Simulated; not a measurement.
Gas-phase electronic energies from the program, PBE0-D4/def2-TZVP geometries. CBS: MP2 limit from def2 TZ/QZ plus the TZ coupled-cluster correction, frozen cores. This one scheme is used for every species. Functionals use def2-TZVPP. B3LYP here is the variant with VWN-RPA as its local correlation; programs differ in this. One conformer a species, not always the lowest.

`[CH3][AlH][C]1(O)BC1` + CH₃OH → `COC1(O)BC1` + `[CH3][AlH2]`  (substitution at a C–Al bond)

```csv
level,ΔE (kJ/mol),difference from CCSD(T)/CBS
PBE-D4,62.3,4.5
r2SCAN-D4,57.8,0.0
PBE0-D4,57.7,-0.1
B3LYP-D4,47.5,-10.3
ωB97X-V,42.2,-15.6
ωB97M-V,53.0,-4.8
B2PLYP,49.4,-8.4
PBE,60.8,3.0
r2SCAN,57.5,-0.3
PBE0,56.2,-1.6
B3LYP,44.9,-12.9
HF/def2-TZVPP,14.8,-43.0
MP2/def2-TZVPP,60.0,2.2
SCS-MP2/def2-TZVPP,49.6,-8.2
CCSD/def2-TZVPP,45.8,-12.0
CCSD(T)/def2-TZVPP,52.2,-5.6
HF/def2-QZVPP,16.2,-41.6
MP2/def2-QZVPP,63.7,5.9
SCS-MP2/def2-QZVPP,53.2,-4.6
HF/CBS(def2),16.3,-41.5
MP2/CBS(def2),65.6,7.8
CCSD/CBS(def2),51.3,-6.5
CCSD(T)/CBS,57.8,0
```

Largest T1 diagnostic among the species: 0.014.

From PBE to PBE0 (25 % exact exchange), in def2-TZVPP and without D4, ΔE moves by −4.5 kJ/mol. In def2-TZVPP, CCSD(T) changes the Hartree–Fock value by +37.4 kJ/mol (the triples alone add +6.5 kJ/mol) and MP2 changes it by +45.2 kJ/mol.

CCSD(T)/CBS has its own doubt, a few kJ/mol and more with outer-core shells, so smaller differences from it don't rank the levels.

Wall times of runs on species here (6 to 14 atoms): PBE0-D4/def2-TZVPP single point (4 runs), 1.2 to 3.5 s each on 2 to 4 threads; CCSD(T)/def2-QZVPP single point (2 runs), 87 s to 6.2 min each on 2 threads. They ran on Arm Neoverse V1 or Intel Xeon Platinum 8488C (where recorded). Some hosts were shared, so the times are rough. The program was a development build.
